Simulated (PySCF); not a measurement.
Trends in electronic spectra. Computed with TDDFT CAM-B3LYP/def2-SVPD, vertical, gas phase, core orbitals frozen in the response in PySCF. Geometries: GFN2-xTB; one conformer of each isolated species. Triplets are in the Tamm–Dancoff approximation.

Question: Rank by computed HOMO energy, lowest first.
A. `C[C@H]1OC(=O)[SiH2]1`
B. `N[Si@H]1C=CCO1`
C. `C=C1CO[Si@H]1O`
D. `C#C[Si@H](O)OC`
E. `CC1=CO[SiH2]O1`
F. `C=C1C[Si@@H](O)O1`
G. `C1=CO[SiH2]CO1`
H. `O[Si@H]1C=CCN1`

Answer: D (-9.78 eV), C (-9.13 eV), A (-8.95 eV), B (-8.81 eV), H (-8.33 eV), F (-8.10 eV), G (-7.52 eV), E (-7.31 eV).

| SMILES | HOMO (eV) | first f ≥ 0.01 (nm) | T1 (eV) | α (au) | gap (eV) | S1 mainly |
| --- | --- | --- | --- | --- | --- | --- |
| C#C[Si@H](O)OC | -9.78 | 154 | 5.06 | 64.5 | 10.52 | H→L (44%) |
| C=C1CO[Si@H]1O | -9.13 | 185 | 4.13 | 64.9 | 9.51 | H-1→L (72%) |
| C[C@H]1OC(=O)[SiH2]1 | -8.95 | 203 | 4.19 | 67.4 | 9.14 | H→L+1 (94%) |
| N[Si@H]1C=CCO1 | -8.81 | 194 | 4.44 | 67.5 | 9.78 | H→L (86%) |
| O[Si@H]1C=CCN1 | -8.33 | 207 | 4.40 | 67.8 | 9.17 | H→L (88%) |
| C=C1C[Si@@H](O)O1 | -8.10 | 196 | 4.36 | 64.9 | 8.84 | H→L (60%) |
| C1=CO[SiH2]CO1 | -7.52 | 209 | 4.25 | 64.1 | 8.43 | H→L (84%) |
| CC1=CO[SiH2]O1 | -7.31 | 191 | 4.07 | 62.4 | 8.27 | H→L (96%) |

H and L stand for HOMO and LUMO.

Cost: 8 timed runs behind this (TDDFT CAM-B3LYP/def2-SVPD; inputs of 12 to 13 atoms) needed 28 to 54 s of wall time each (median 34 s), on one thread of Arm Neoverse N1 or Arm Neoverse V1. The hosts were shared with other jobs.
